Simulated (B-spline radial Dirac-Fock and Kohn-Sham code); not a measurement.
## Form factor and incoherent scattering function of Rn⁵⁺

System: Rn⁵⁺, [Xe] 4f14 5d10 6s2 6p1.

The computed values come from a radial finite-basis atomic code: configuration-average Dirac-Fock orbitals. f₀ is the Fourier transform of the spherical electron density, S the Waller-Hartree incoherent function, and s = sin θ/λ. The electron scattering factor follows from the Mott-Bethe formula f_e = 0.023934 Å⁻¹·(Z − f₀)/s².

```csv
s (Å⁻¹),f₀,S,f_e (Å)
0,81.000,0.000,–
0.05,80.330,0.712,54.281
0.1,78.430,2.580,18.119
0.15,75.583,5.020,11.081
0.2,72.146,7.535,8.289
0.25,68.449,9.911,6.721
0.3,64.731,12.145,5.656
0.35,61.143,14.297,4.857
0.4,57.759,16.401,4.225
0.45,54.609,18.458,3.710
0.5,51.700,20.458,3.284
0.6,46.566,24.267,2.622
0.7,42.230,27.816,2.138
0.8,38.526,31.061,1.775
0.9,35.295,33.943,1.498
1,32.413,36.461,1.283
1.1,29.805,38.682,1.112
1.2,27.435,40.687,0.973
1.4,23.373,44.281,0.765
1.6,20.204,47.503,0.615
1.8,17.850,50.447,0.503
2,16.139,53.150,0.418
2.5,13.386,58.828,0.278
3,11.280,62.950,0.199
3.5,9.325,65.906,0.150
4,7.682,68.146,0.117
5,5.648,71.412,0.077
6,4.701,73.680,0.054
```

f₀ starts at the number of electrons, 81, and has fallen to half at s ≈ 0.75 Å⁻¹. The sum of ⟨r²⟩ over the electrons is 36.88 bohr². For an ion f_e diverges as s goes to zero, because of the net charge.
